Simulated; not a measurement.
```xyz
11

C    -1.0617    0.3671   -0.9448
N    -0.1610   -0.0599    0.0027
C     1.1786    0.4951   -0.0898
B    -0.5115   -0.9832    1.0080
F     0.4065   -1.3619    1.9038
H    -2.0682   -0.0186   -0.9146
H    -0.7407    1.0744   -1.6935
H     1.8024    0.0891    0.7032
H     1.6263    0.2463   -1.0557
H     1.1456    1.5836    0.0070
H    -1.6162   -1.4320    1.0737
```

Total charge 0; spin multiplicity 2.

List the PBE0/def2-TZVPP orbital energies in eV. (Best estimate.)

The program gave: α occupied: -673.80, -392.40, -279.11, -278.95, -185.56, -33.47, -26.49, -20.33, -18.25, -15.35, -14.42, -13.86, -13.19, -12.37, -12.31, -11.43, -11.08, -9.80, -9.59, -4.99. α empty: 0.46, 1.24, 2.05, 2.36, 2.68, 3.02, 3.22, 3.53. β occupied: -673.78, -392.36, -279.11, -278.60, -185.51, -33.43, -26.28, -20.07, -17.73, -15.18, -14.35, -13.72, -12.95, -12.25, -12.24, -11.28, -11.00, -9.77, -8.77. β empty: -1.09, 0.86, 1.31, 2.22, 2.42, 2.75, 3.13, 3.28. ⟨S²⟩ = 0.756.
